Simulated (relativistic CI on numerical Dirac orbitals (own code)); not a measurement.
**Inner-shell lines of Es⁸⁰⁺**

Computed by Dirac-Coulomb-Breit CI, orbitals from a KLI potential per configuration, model QED, valence Slater integrals scaled by 0.85 (own radial code, finite nucleus).

Configurations in the expansion (outside the closed core 1s2 2p6 3s2 3p6): 2s2 3d, 2s 3d 4p. Levels of other configurations are missing.

The table holds the strongest lines. The upper levels have an inner-shell vacancy. Auger decay, open to those above the ionisation limit, is not computed, and radiative decays to configurations outside the model are missing too. Absolute energies can be off by a few tenths of a per cent, and at this charge the scaling can make term splittings too narrow, so close lines can change order. LS names give the leading component, which can be well under half, for lower levels too. Brackets number the levels in order of energy.

```
 E (eV)                  Upper              Lower   A (s⁻¹)  gA (s⁻¹)
27082.2   2s 3d 4p 4F°_3/2 [3]  2s2 3d 2D_3/2 [1]  3.05e+14  1.22e+15
27083.9   2s 3d 4p 2F°_5/2 [4]  2s2 3d 2D_3/2 [1]  5.79e+14  3.47e+15
27087.0   2s 3d 4p 4D°_1/2 [5]  2s2 3d 2D_3/2 [1]  5.73e+14  1.15e+15
27089.8   2s 3d 4p 2P°_3/2 [6]  2s2 3d 2D_3/2 [1]  2.80e+14  1.12e+15
27090.0   2s 3d 4p 2F°_7/2 [7]  2s2 3d 2D_5/2 [2]  5.78e+14  4.62e+15
27090.0   2s 3d 4p 4P°_5/2 [8]  2s2 3d 2D_5/2 [2]  2.67e+14  1.60e+15
27105.7   2s 3d 4p 2P°_3/2 [9]  2s2 3d 2D_5/2 [2]  5.76e+14  2.30e+15
27106.8  2s 3d 4p 2F°_5/2 [10]  2s2 3d 2D_5/2 [2]  3.22e+14  1.93e+15
27656.0  2s 3d 4p 4D°_3/2 [11]  2s2 3d 2D_3/2 [1]  2.30e+14  9.19e+14
27656.2  2s 3d 4p 4D°_5/2 [12]  2s2 3d 2D_3/2 [1]  1.25e+12  7.50e+12
27660.3  2s 3d 4p 4P°_1/2 [13]  2s2 3d 2D_3/2 [1]  1.02e+14  2.03e+14
27662.2  2s 3d 4p 2F°_5/2 [15]  2s2 3d 2D_3/2 [1]  5.87e+14  3.52e+15
27662.3  2s 3d 4p 2D°_3/2 [16]  2s2 3d 2D_3/2 [1]  3.52e+14  1.41e+15
27662.7  2s 3d 4p 4D°_7/2 [19]  2s2 3d 2D_5/2 [2]  1.88e+14  1.51e+15
27663.2  2s 3d 4p 2D°_5/2 [20]  2s2 3d 2D_5/2 [2]  3.38e+14  2.03e+15
27666.1  2s 3d 4p 2P°_1/2 [17]  2s2 3d 2D_3/2 [1]  4.94e+14  9.87e+14
27671.3  2s 3d 4p 2P°_3/2 [21]  2s2 3d 2D_5/2 [2]  5.87e+14  2.35e+15
27679.0  2s 3d 4p 2D°_5/2 [22]  2s2 3d 2D_5/2 [2]  2.43e+14  1.46e+15
27679.6  2s 3d 4p 2F°_7/2 [23]  2s2 3d 2D_5/2 [2]  4.03e+14  3.22e+15
27680.0  2s 3d 4p 2D°_3/2 [24]  2s2 3d 2D_5/2 [2]  7.37e+12  2.95e+13
```

Run time: the calculation behind this took 0.12 s on one thread (processor not recorded).
